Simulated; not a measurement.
Consider the ligand exchange at the Si–F bond: `C[Si](F)(F)Cl` + NH₃ → `C[Si](N)(F)Cl` + H–F.

Program: an electronic-structure code. Geometries: PBE0-D4/def2-TZVP. ΔE: electronic, gas phase. CBS: MP2 limit from def2 TZ/QZ plus the TZ coupled-cluster correction, frozen cores. This one scheme is used for every species. DFT in def2-TZVPP. B3LYP here is the variant with VWN-RPA as its local correlation; programs differ in this. HSE06 is defined as in plane-wave codes. One conformer a species, not always the lowest.

```tsv
level	ΔE (kJ/mol)	difference from CCSD(T)/CBS
PBE-D4	80.0	-1.9
r2SCANh-D4	87.1	5.2
r2SCAN0-D4	85.3	3.4
HSE06-D4	78.9	-3.0
BHLYP-D4	86.0	4.1
B2PLYP	88.4	6.5
B3LYP	91.1	9.2
BHLYP	91.2	9.3
CCSD(T)/def2-SVP	80.4	-1.5
HF/def2-QZVPP	97.2	15.3
CCSD(T)/CBS	81.9	0
```

Largest T1 diagnostic among the species: 0.011.

In def2-TZVPP, CCSD(T) changes the Hartree–Fock value by −11.7 kJ/mol (the triples alone add −1.4 kJ/mol) and MP2 changes it by −14.8 kJ/mol. Leaving LDA and LC-ωPBE aside and taking each functional with its dispersion term where it has one, the values, not all of them listed here, spread over 18.1 kJ/mol, from revPBE-D4 to B97M-V. LDA lies −7.6 kJ/mol from PBE without D4.

CCSD(T)/CBS has its own doubt, a few kJ/mol and more with outer-core shells, so smaller differences from it don't rank the levels.

Wall-clock times of runs on species here (2 to 10 atoms): LC-wPBE/def2-TZVPP single point, 0.75 s on 2 threads; PBE0-D4/def2-TZVP vibrational analysis (4 runs), 1.2 s to 3.4 min each on 2 to 4 threads. They ran on AMD EPYC 7R13 or Intel Xeon Platinum 8488C (where recorded). Some hosts were shared, so the times are rough. The program was a development build.
